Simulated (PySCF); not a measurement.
## Telling isomers of C$_{7}$H$_{9}$F apart by NMR

How the numbers were obtained: geometry: GFN2-xTB, GIAO PBE0/pcSseg-1 shieldings, in PySCF 2.14.0 with density-fitted response routines (one averaged value for each set of equivalent atoms, relativity neglected, single conformer, gas phase).

Chemical shifts δ = σref − σ; TMS for $^{1}$H and $^{13}$C, all at this level. Splittings of carbon signals by F and P are missing where no couplings were computed. Where no couplings were computed, multiplicities follow the n + 1 count of equivalent neighbours, and m marks all less simple cases (inequivalent or close neighbours, rings, F or P nearby). Shifts are as computed. Against solution values, carbons near 30 ppm lie about +3 ppm off and those near 130 ppm about +5 ppm. Of 1309 compounds with measured shifts, 239 miss one by over three times the rms of a fit or turn the order of signals round; such compounds aren't used in these exercises.

(1) Tabulate the signals of `CC1=CC=C[C@]1(C)F`, `CCC#C/C=C/CF`, `C=C[C@@H]1C=C(C)[C@@H]1F`, `C=C[C@](C)(F)C#CC` and their relative energies.

(2) What is the quickest way to tell CC1=CC=C[C@]1(C)F from CCC#C/C=C/CF?

(3) What is the quickest way to tell C=C[C@@H]1C=C(C)[C@@H]1F from C=C[C@](C)(F)C#CC?

(4) What is the quickest way to tell CC1=CC=C[C@]1(C)F from C=C[C@@H]1C=C(C)[C@@H]1F?

Answers

(1) 
```tsv
SMILES	carbon types	δC	δH	E rel. (kcal/mol)
CC1=CC=C[C@]1(C)F	2×C 3×CH 2×CH3	160.3, 147.5, 139.4, 132.0, 104.9, 23.7, 14.8	6.49 (m, 1H), 6.35 (m, 1H), 5.95 (m, 1H), 2.10 (s, 3H), 1.43 (m, 3H)	0.0
CCC#C/C=C/CF	2×C 2×CH 2×CH2 1×CH3	145.8, 115.8, 104.1, 86.8, 85.4, 17.2, 16.5	6.12 (m, 1H), 6.11 (m, 1H), 5.41 (m, 2H), 2.53 (q, 2H), 1.24 (t, 3H)	32.6
C=C[C@@H]1C=C(C)[C@@H]1F	1×C 4×CH 1×CH2 1×CH3	157.7, 148.1, 144.6, 122.9, 93.3, 56.8, 16.4	6.26 (m, 1H), 6.10 (m, 1H), 5.47 (m, 1H), 5.40 (m, 1H), 5.32 (m, 1H), 3.36 (m, 1H), 1.96 (s, 3H)	25.0
C=C[C@](C)(F)C#CC	3×C 1×CH 1×CH2 2×CH3	148.5, 118.4, 92.2, 90.3, 84.4, 32.2, 4.7	6.02 (m, 1H), 5.82 (m, 1H), 5.46 (m, 1H), 2.05 (s, 3H), 1.63 (m, 3H)	34.6
```

Energies are electronic energies at PBE0/pcSseg-1 on these geometries, without zero-point or thermal terms, each for the one conformer computed, which needn't be the lowest.

(2) Both give the same number of carbon signals, but DEPT or the intensities differ. The first has a fully substituted alkene carbon (C) at 160.3 ppm, the second an allylic sp3 CH2 bonded to F at 86.8 ppm. Their most deshielded carbons lie at 160.3 and 145.8 ppm.

(3) Both give the same number of carbon signals, but DEPT or the intensities differ. The first has a fully substituted alkene carbon (C) at 157.7 ppm, the second an alkyne carbon (C) at 92.2 ppm. Their most deshielded carbons lie at 157.7 and 148.5 ppm.

(4) Both give the same number of carbon signals, but DEPT or the intensities differ. The first has an allylic fully substituted sp3 carbon bonded to F (C) at 104.9 ppm, the second a terminal =CH2 carbon at 122.9 ppm. Their most deshielded carbons lie at 160.3 and 157.7 ppm.

Run times: 4 timed runs behind this (PBE0/pcSseg-1 NMR shielding; inputs of 17 atoms) needed 26 to 57 s of wall time each, on one thread of various Arm Neoverse processors. The hosts were shared with other jobs.
